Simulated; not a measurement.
A geometry optimisation was started from the structure below. C3H10Ge (intended: SMILES C[CH](C)[GeH3]), all coordinates scaled by 0.85.

```xyz
14

C     -0.5176     1.0620    -0.5378
C     -0.2078     0.1449     0.3282
C     -0.8832    -0.9441     0.1164
Ge     1.4200    -0.1763     0.2531
H     -1.4382     1.2642    -0.4820
H     -0.3201     0.7718    -1.4147
H     -0.0304     1.8509    -0.3600
H     -0.4050     0.4636     1.1953
H     -1.8090    -0.7703     0.1816
H     -0.6959    -1.2901    -0.7423
H     -0.6582    -1.5938     0.7634
H      1.7280    -1.0880     1.1528
H      2.0955     0.9285     0.4951
H      1.7218    -0.6233    -0.9489
```
Charge 0, spin multiplicity 1.

### Question
Describe the outcome of relaxing it with PBE0/def2-TZVP, restricted.

### Answer
After 8 energy evaluations the energy has fallen by 214.4 kcal/mol and the intended bonds are there. The end point (Cs): minimum.

Final geometry:
Bonds (Å): C1–C2 1.523, C1–H5 1.095, C1–H6 1.095, C1–H7 1.093, C2–C3 1.523, C2–Ge4 1.971, C2–H8 1.096, C3–H9 1.095, C3–H10 1.095, C3–H11 1.093, Ge4–H12 1.541, Ge4–H13 1.541, Ge4–H14 1.542; angles (°): C2–C1–H5 110.8, C2–C1–H6 111.3, C2–C1–H7 112.1, H5–C1–H6 107.2, H5–C1–H7 107.6, H6–C1–H7 107.6, C1–C2–C3 111.7, C1–C2–Ge4 110.9, C1–C2–H8 108.8, C3–C2–Ge4 110.9, C3–C2–H8 108.8, Ge4–C2–H8 105.5, C2–C3–H9 110.8, C2–C3–H10 111.3, C2–C3–H11 112.1, H9–C3–H10 107.2, H9–C3–H11 107.6, H10–C3–H11 107.6, C2–Ge4–H12 110.7, C2–Ge4–H13 110.7, C2–Ge4–H14 109.6, H12–Ge4–H13 108.7, H12–Ge4–H14 108.5, H13–Ge4–H14 108.5.

The multiplicity was held at 1; other spin states were not compared, and one may lie lower. Bonds are judged by distance (1.2 times the sum of covalent radii, 1.32 for bridging hydrogen, 1.5 where pieces are held stiffly; atoms across a flat four-ring of two O, N, S or halogen bridges, and doubly bridged s-block atoms, are not joined).
